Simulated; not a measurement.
Np6+, 87 electrons, occupied as [Xe] 4f14 5d10 5f2 6s1 6p6 (not the ground configuration).

Calculated with a radial shooting solver on a logarithmic mesh with Libxc functionals: scalar-relativistic Kohn-Sham, PBEsol, spin-polarised, spherical densities, finite nucleus; open shells are filled with parallel spins first (spin-orbit coupling, left out, can overturn this in heavy ions); Fermi nuclear charge, rms radius 5.7436 fm.

Energy parts (hartree):
| part | energy |
|---|---|
| total | -28732.9387 |
| kinetic | 33894.9205 |
| electron-nucleus | -72594.2375 |
| Hartree | 10437.7764 |
| exchange-correlation | -471.3981 |

Orbitals (lengths in bohr, moments of r in powers of bohr; <r^-3> diverges for s and p1/2; r(max) is where P^2 peaks):
\begin{tabular}{lrrrrr}
orbital & occ. & eigenvalue (hartree) & <r^2> & <r^-3> & r(max) \\ \hline
1s up & 1 & -4375.437 & 0.0002542 & - & 0.007975 \\
1s down & 1 & -4375.434 & 0.0002542 & - & 0.007975 \\
2s up & 1 & -823.8997 & 0.003791 & - & 0.04753 \\
2s down & 1 & -823.8976 & 0.003791 & - & 0.04753 \\
2p up & 3 & -683.0048 & 0.003406 & 49710 & 0.04071 \\
2p down & 3 & -683.0028 & 0.003406 & 49710 & 0.04071 \\
3s up & 1 & -210.8995 & 0.02428 & - & 0.1346 \\
3s down & 1 & -210.8887 & 0.02428 & - & 0.1346 \\
3p up & 3 & -171.8697 & 0.02612 & 12110 & 0.1376 \\
3p down & 3 & -171.8586 & 0.02612 & 12110 & 0.1376 \\
3d up & 5 & -138.4265 & 0.02177 & 1333 & 0.1125 \\
3d down & 5 & -138.4175 & 0.02177 & 1333 & 0.1125 \\
4s up & 1 & -56.17088 & 0.1118 & - & 0.2995 \\
4s down & 1 & -56.16198 & 0.1118 & - & 0.2995 \\
4p up & 3 & -43.41550 & 0.1308 & 3203 & 0.3205 \\
4p down & 3 & -43.40709 & 0.1308 & 3203 & 0.3205 \\
4d up & 5 & -30.73258 & 0.1425 & 322.2 & 0.3235 \\
4d down & 5 & -30.72331 & 0.1425 & 322.2 & 0.3235 \\
4f up & 7 & -17.36185 & 0.1410 & 72.35 & 0.2802 \\
4f down & 7 & -17.34947 & 0.1409 & 72.36 & 0.2802 \\
5s up & 1 & -14.71281 & 0.4750 & - & 0.6203 \\
5s down & 1 & -14.67652 & 0.4738 & - & 0.6200 \\
5p up & 3 & -10.72904 & 0.6026 & 773.6 & 0.6893 \\
5p down & 3 & -10.68204 & 0.6002 & 777.5 & 0.6886 \\
5d up & 5 & -6.56055 & 0.8229 & 64.54 & 0.7764 \\
5d down & 5 & -6.49902 & 0.8182 & 65.11 & 0.7747 \\
5f up & 2 & -2.71897 & 1.614 & 8.084 & 0.9772 \\
5f down & 0 & -2.64359 & 1.629 & 8.121 & 0.9718 \\
6s up & 1 & -4.34046 & 2.070 & - & 1.287 \\
6s down & 0 & -4.25907 & 2.090 & - & 1.288 \\
6p up & 3 & -3.24478 & 2.838 & 162.5 & 1.495 \\
6p down & 3 & -3.17938 & 2.887 & 157.8 & 1.503 \\
\end{tabular}

The highest occupied level is 5f up at -73.987 eV. The configuration is held as typed, so some empty levels lie below it. The density falls to 0.001 e/bohr^3 at r = 3.16 bohr. The electron density at the nucleus is 7.454e+06 e/bohr^3 (large components only). Summed over all electrons, <r^2> = 40.09 bohr^2, which gives a Langevin (diamagnetic) susceptibility term of -31.8 x 10^-6 cm^3/mol.

The run behind this took 0.29 s on one thread (processor not recorded).
